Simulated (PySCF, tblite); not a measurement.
Isomers of C6H6FO2 (doublet state), one GFN2-xTB conformer each. Single-point energies are computed at B3LYP/pcH-1 (PySCF, gas phase, no added dispersion term), electronic only. GFN2-xTB treats the open shell by occupation alone, and not every SCF solution was tested for stability.

Question: Rank them by B3LYP/pcH-1 energy, lowest first (kJ/mol).
A. `C[C@@H]1C(=O)[CH]C(=O)[C@H]1F` [radical]
B. `[H]/[C:1]=[C:2](\[F:3])[O:4][C:5](=[O:6])[C:7](=[CH2:8])[CH3:9]` (doublet state) with C1–C2–O4–C5 0°, C2–O4–C5–O6 0°, O4–C5–C7–C8 6°

Answer: A (0.0), B (173.4).

GFN2-xTB itself gives, in the same order: 0.0, 184.2. Both levels put the same isomer lowest.

Q: What happens when harmonic zero-point energies from GFN2-xTB frequencies are added?

A: 
| SMILES | ZPE (kJ/mol) | electronic (kJ/mol) | with ZPE (kJ/mol) |
| --- | --- | --- | --- |
| C[C@@H]1C(=O)[CH]C(=O)[C@H]1F | 277.5 | 0.0 | 0.0 |
| [H]/[C]=C(\F)OC(=O)C(=C)C | 270.6 | 173.4 | 166.6 |

The zero-point energies span 6.9 kJ/mol. The order is unchanged.

Wall times with 15 atoms in the input: PySCF (2 runs), 74 to 94 s each. They ran on one thread of Arm Neoverse V2. The hosts were shared with other jobs.
